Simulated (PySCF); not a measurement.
The PySCF input, for the anion CH2NH2⁻ with one N–H bond stretched:
```python
from pyscf import gto, scf, mcscf
import numpy

mol = gto.M(
    atom='''
C    -0.08198403    0.82858640   -0.00681169
N     0.04689124   -0.73190230    0.00619811
H    -0.49812098   -1.02854792    0.82390464
H    -0.73225104   -1.16747153   -1.12004847
H     0.59202741    1.11962037    0.87526805
H     0.57939804    1.10374838   -0.90342560
''',
    basis='6-31g*',
    charge=-1,
    verbose=4,
)

mf = scf.RHF(mol)
mf.kernel()
mc = mcscf.CASSCF(mf, 9, 10)
mc.fix_spin_(ss=0.0)
mc.kernel()
occ = numpy.linalg.eigvalsh(mc.fcisolver.make_rdm1(mc.ci, mc.ncas, mc.nelecas))[::-1]
ss = mc.fcisolver.spin_square(mc.ci, mc.ncas, mc.nelecas)[0]
print('natural occupations', occ.round(4), ' <S^2>', round(ss, 4))
```

Problem. What does this run give for the nuclear repulsion energy, SCF-reference HOMO energy, total energy, number of basis functions, SCF-reference Mulliken (on the basis functions themselves) charges in atom order, SCF-reference HOMO-LUMO gap?

Solution. 
- nuclear repulsion energy = 33.6055 Eh
- SCF-reference HOMO energy = -0.04 eV
- total energy = -94.5148 Eh
- number of basis functions = 36
- SCF-reference Mulliken (on the basis functions themselves) charges in atom order = C1 -0.48, N2 -0.71, H3 0.27, H4 -0.01, H5 -0.05, H6 -0.04
- SCF-reference HOMO-LUMO gap = 10.50 eV

The basis has no diffuse functions, which an anion needs: with them the LUMO would fall far and the gap would shrink, so the HOMO energy and gap hold for this basis only.
